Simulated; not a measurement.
Values are calculated unless marked as measured or tabulated.
At61+, configuration [Ar] 3d6.

Code: a radial shooting solver on a logarithmic mesh with Libxc functionals. Model: scalar-relativistic Kohn-Sham, PBE, spin-unpolarised, spherical densities, point nucleus.

Energy parts (eV):
total: -524683.12
kinetic: 611857.76
electron-nucleus: -1200697.58
Hartree: 71057.88
exchange-correlation: -6901.17

Orbitals (lengths in bohr, moments of r in powers of bohr; <r^-3> diverges for s and p1/2):
\begin{tabular}{lrrrrrr}
orbital & occ. & eigenvalue (eV) & <r> & <r^-3> & <r^2> & <r^4> \\ \hline
1s & 2 & -100150.1 & 0.01527 & - & 0.0003246 & 2.943e-07 \\
2s & 2 & -21501.73 & 0.06400 & - & 0.004859 & 0.00004094 \\
2p & 6 & -18908.62 & 0.05850 & 34530 & 0.004183 & 0.00003460 \\
3s & 2 & -7986.268 & 0.1599 & - & 0.02919 & 0.001261 \\
3p & 6 & -7238.934 & 0.1607 & 8940 & 0.02986 & 0.001364 \\
3d & 6 & -6589.543 & 0.1439 & 1078 & 0.02396 & 0.0009632 \\
\end{tabular}

The highest occupied level is 3d at -6589.5 eV. The density falls to 0.001 e/bohr^3 at r = 0.54 bohr.

Run time: the run behind this took 0.08 s of wall time on one thread (processor not recorded).
